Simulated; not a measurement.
All-electron atom: He+ in 1s0.5 2p0.5 (fractional occupations, a model configuration). Method: non-relativistic Kohn-Sham, PBE, spin-polarised, spherical densities, point nucleus; open shells are filled with parallel spins first; computed with a radial shooting solver on a logarithmic mesh with Libxc functionals.

Unscreened Slater integrals over Kohn-Sham orbitals (cm^-1). They are taken over the spin-up orbitals. Empty in this configuration: 2s.

integral,value
"F0(2p,2p)",69832
"F2(2p,2p)",33314
"F0(2p,1s)",95145
"G1(2p,1s)",15717
"F0(2p,2s)",64706
"G1(2p,2s)",37746
"F0(1s,1s)",284700
"F0(1s,2s)",85592
"G0(1s,2s)",7792.2
"F0(2s,2s)",61373

Derived for the open shells (J is the average intra-shell exchange parameter used in DFT+U). 2p: J = F2/5 = 6663 cm^-1.

Cost: the calculation behind this needed 0.05 s on one thread (processor not recorded).
